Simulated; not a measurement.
The francium ion Fr3+, configuration [Xe] 4f14 5d9 6s2 6p5 (not the ground configuration).

All-electron calculation, Dirac Kohn-Sham, LDA (Slater exchange, Perdew-Wang correlation), spin-unpolarised, spherical densities, point nucleus; open shells fill j = l - 1/2 first. Program: a radial shooting solver on a logarithmic mesh with Libxc functionals.

Energy parts (eV):
total: -661571.51
kinetic: 789222.73
electron-nucleus: -1687364.71
Hartree: 247971.90
exchange-correlation: -11401.42

Orbitals (lengths in bohr, moments of r in powers of bohr; r(max) is where P^2 peaks; r(90%) holds 90 % of the orbital's charge):
orbital,occ.,eigenvalue (eV),<1/r>,r(90%),r(max),<r^2>
1s1/2,2,-101170.5,111.6,0.0273,0.008947,0.0003055
2s1/2,2,-18519.72,27.87,0.0969,0.05277,0.004544
2p1/2,2,-17827.60,27.78,0.0843,0.03816,0.003166
2p3/2,4,-14920.41,21.36,0.0970,0.04647,0.004339
3s1/2,2,-4593.701,10.18,0.236,0.1486,0.02940
3p1/2,2,-4279.784,10.09,0.228,0.1380,0.02656
3p3/2,4,-3620.171,8.394,0.251,0.1547,0.03279
3d3/2,4,-3112.501,8.299,0.226,0.1194,0.02478
3d5/2,6,-2974.998,7.939,0.233,0.1239,0.02645
4s1/2,2,-1137.027,4.350,0.502,0.3322,0.1385
4p1/2,2,-998.3127,4.239,0.507,0.3287,0.1392
4p3/2,4,-831.1352,3.652,0.557,0.3619,0.1686
4d3/2,4,-607.1840,3.467,0.572,0.3509,0.1711
4d5/2,6,-576.0811,3.340,0.588,0.3607,0.1808
4f5/2,6,-282.9487,3.045,0.617,0.3116,0.1836
4f7/2,8,-275.3145,2.998,0.626,0.3160,0.1888
5s1/2,2,-255.3253,1.885,1.06,0.7035,0.6255
5p1/2,2,-204.0880,1.771,1.12,0.7292,0.6930
5p3/2,4,-167.5799,1.557,1.24,0.8022,0.8437
5d3/2,4,-93.2811,1.322,1.47,0.8879,1.140
5d5/2,5,-88.0955,1.276,1.51,0.9134,1.211
6s1/2,2,-57.0533,0.7855,2.38,1.539,3.139
6p1/2,2,-42.9386,0.6930,2.69,1.697,3.960
6p3/2,3,-36.9720,0.6149,2.98,1.886,4.866

The highest occupied level is 6p3/2 at -36.972 eV. Summed over all electrons, <r^2> = 51.57 bohr^2, which gives a Langevin (diamagnetic) susceptibility term of -40.8 x 10^-6 cm^3/mol. The density falls to 0.001 e/bohr^3 at r = 3.76 bohr.

Run on one thread of a shared host, so times are rough (Arm Neoverse N1): 0.25 s of CPU time, 0.25 s wall, 15 iterations on 2546 mesh points.
